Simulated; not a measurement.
[MnCl4(bpy)]- (C₁₀H₈Cl₄MnN₂⁻). The state is a quintet with charge -1. Geometry PBE-D4/def2-SVP.

```xyz
25

Mn    2.139    0.500   -1.127
Cl    1.496    2.642   -0.667
Cl    2.228   -1.774   -1.294
N    -0.128    0.190   -1.437
C    -0.686    0.387   -2.638
C    -2.076    0.379   -2.823
C    -2.902    0.195   -1.703
C    -2.311    0.008   -0.448
C    -0.904   -0.007   -0.350
C    -0.178   -0.241    0.921
C    -0.803   -0.717    2.093
C    -0.039   -0.871    3.255
C     1.330   -0.566    3.214
C     1.885   -0.131    2.002
N     1.143    0.033    0.899
H     0.046    0.564   -3.450
H    -2.499    0.524   -3.828
H    -3.999    0.206   -1.801
H    -2.938   -0.107    0.448
H    -1.870   -0.980    2.092
H    -0.509   -1.238    4.182
H     1.967   -0.669    4.105
H     2.959    0.101    1.858
Cl    4.230    0.690   -0.079
Cl    2.418    0.882   -3.424
```

The 6-31G sets use Cartesian d functions. B3LYP takes the VWN-RPA correlation. Single mean-field runs in def2-TZVP are fitted with def2-universal-jkfit. At HF/6-31G the charge -1 quintet is spin-contaminated (final ⟨S²⟩ up to 7.12, 6.00 for a pure state).

(1) Estimate the α-spin orbital energies around the gap (eV) with HF/6-31G, PBE-D4/def2-TZVP, r2SCANh-D4/def2-TZVP, B3LYP-D4/6-31G, PBE0-D4/def2-TZVP.

## Answers

(1) 
```tsv
orbital	HF/6-31G	PBE-D4/def2-TZVP	r2SCANh-D4/def2-TZVP	B3LYP-D4/6-31G	PBE0-D4/def2-TZVP
HOMO−13	-9.51	-4.03	-5.45	-5.74	-5.96
HOMO−12	-8.74	-3.92	-4.94	-5.18	-5.58
HOMO−11	-8.66	-3.76	-4.58	-4.79	-5.19
HOMO−10	-7.90	-3.72	-4.47	-4.59	-4.92
HOMO−9	-7.75	-3.42	-4.34	-4.58	-4.73
HOMO−8	-7.71	-2.65	-3.54	-3.71	-4.09
HOMO−7	-7.64	-2.51	-3.35	-3.51	-3.91
HOMO−6	-7.26	-2.28	-3.30	-3.48	-3.86
HOMO−5	-7.16	-2.10	-3.18	-3.36	-3.76
HOMO−4	-7.04	-2.04	-3.06	-3.19	-3.57
HOMO−3	-6.76	-1.98	-2.95	-3.14	-3.55
HOMO−2	-6.50	-1.89	-2.79	-2.93	-3.28
HOMO−1	-6.31	-1.79	-2.77	-2.89	-3.28
HOMO	-6.14	-0.73	-2.05	-2.31	-2.72
LUMO	2.32	-0.22	-0.26	0.16	0.22
LUMO+1	3.91	-0.16	0.07	0.45	0.47
LUMO+2	5.59	0.43	0.83	1.29	1.25
LUMO+3	5.80	0.69	1.11	1.50	1.55
LUMO+4	7.62	1.75	2.30	2.70	2.72
LUMO+5	7.63	2.46	3.36	3.99	3.20
β HOMO	-6.44	-1.92	-2.69	-2.82	-3.20
β LUMO	4.56	-0.24	0.05	0.43	0.45
```

Cost: 5 timed runs behind this (inputs of 25 atoms) took 5 to 11 s of wall time each (median 9 s), on one NVIDIA H100 GPU, with 2 threads of AMD EPYC 7R13. For example: PBE-D4/def2-TZVP single point, 8.5 s; PBE0-D4/def2-TZVP single point, 9 s; r2SCANh-D4/def2-TZVP single point, 9 s; B3LYP-D4/6-31G single point, 11 s. Launch command: `dft run in.yaml --threads 2 --pin off --events-out ev --progress --plain --max-ram 32768MiB --backend cuda --devices 0, --max-vram 18GiB`. Each time covers all that its run computed. The hosts and some GPUs were shared, and the program was a development build.
